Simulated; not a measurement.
Ge III, configuration [Ar] 3d10 4s2 (the NIST ground configuration). Calculated with a radial shooting solver on a logarithmic mesh with Libxc functionals: scalar-relativistic Kohn-Sham, PBE, spin-unpolarised, spherical densities, finite nucleus; Fermi nuclear charge, rms radius 4.0742 fm.

Normalised radial functions P(r) = r R(r), r in bohr:

r             3d
0.001573  0.0000
0.001802  0.0000
0.002065  0.0000
0.002366  0.0000
0.002689  0.0000
0.00308   0.0000
0.003529  0.0000
0.004043  0.0000
0.004632  0.0000
0.005307  0.0001
0.00608   0.0001
0.00691   0.0001
0.007917  0.0002
0.009071  0.0003
0.01039   0.0005
0.01191   0.0007
0.01364   0.0010
0.01563   0.0015
0.01776   0.0021
0.02035   0.0031
0.02331   0.0045
0.02671   0.0065
0.0306    0.0094
0.03506   0.0134
0.04017   0.0191
0.04565   0.0266
0.0523    0.0374
0.05992   0.0522
0.06865   0.0721
0.07865   0.0986
0.09011   0.1334
0.1032    0.1780
0.1173    0.2306
0.1344    0.2989
0.154     0.3808
0.1764    0.4759
0.2022    0.5825
0.2316    0.6971
0.2653    0.8139
0.3016    0.9195
0.3455    1.0191
0.3958    1.0966
0.4535    1.1434
0.5196    1.1538
0.5953    1.1258
0.682     1.0618
0.7751    0.9741
0.8881    0.8595
1.017     0.7319
1.166     0.6004
1.335     0.4731
1.53      0.3567
1.753     0.2559
1.992     0.1777
2.283     0.1130
2.615     0.0666
2.996     0.0359
3.432     0.0175
3.933     0.0076
4.505     0.0029
5.121     0.0010
5.867     0.0003
6.721     0.0001
7.7       0.0000

3d: eigenvalue -49.195 eV, 0 radial nodes, <r> = 0.732 bohr, 90 % of the charge inside 1.24 bohr.

Cost: the run behind this took 0.11 s (wall time) on one thread (processor not recorded).
